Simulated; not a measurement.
Reactions of CH2BF2N, SMILES `FB1NC1F`.

Computed with an electronic-structure code on PBE0-D4/def2-TZVP structures; ΔE is electronic, products minus reactants. CCSD(T)/CBS adds triple-zeta CCSD(T) − MP2 to the extrapolated MP2 energy (def2 sets, frozen cores). This one scheme is used for every species, atoms too. DFT in def2-TZVPP. Open shells (•) are unrestricted, without spin–orbit coupling. Spin–orbit coupling would lower the free atoms: a little for B, C, F. One conformer a species, not always the lowest.

| reaction | revPBE-D4 (kcal/mol) | CCSD/CBS(def2) (kcal/mol) | r2SCAN-D4 (kcal/mol) | CCSD(T)/CBS(def2) (kcal/mol) |
| --- | --- | --- | --- | --- |
| `FB1NC1F` + H₂ → `FC1BN1` + H–F | 21.3 | 18.9 | 22.7 | 19.3 |
| `FB1NC1F` + H₂ → `FB1CN1` + H–F | -14.8 | -20.2 | -15.1 | -19.5 |
| `FB1NC1F` → B• + C• + 2 F• + 2 H• + N• | 697.6 | 672.5 | 695.5 | 686.8 |
| `FB1NC1F` → `C=NB(F)F` | -55.5 | -61.0 | -58.0 | -60.4 |

Largest T1 diagnostic: 0.014, for B•.

Wall-clock times of runs on species here: PBE0-D4/def2-TZVP vibrational analysis (6 runs), 0.15 to 89 s each. They ran on 2 threads of Arm Neoverse V1 or Arm Neoverse V2 (where recorded). Some shared hosts; development build.
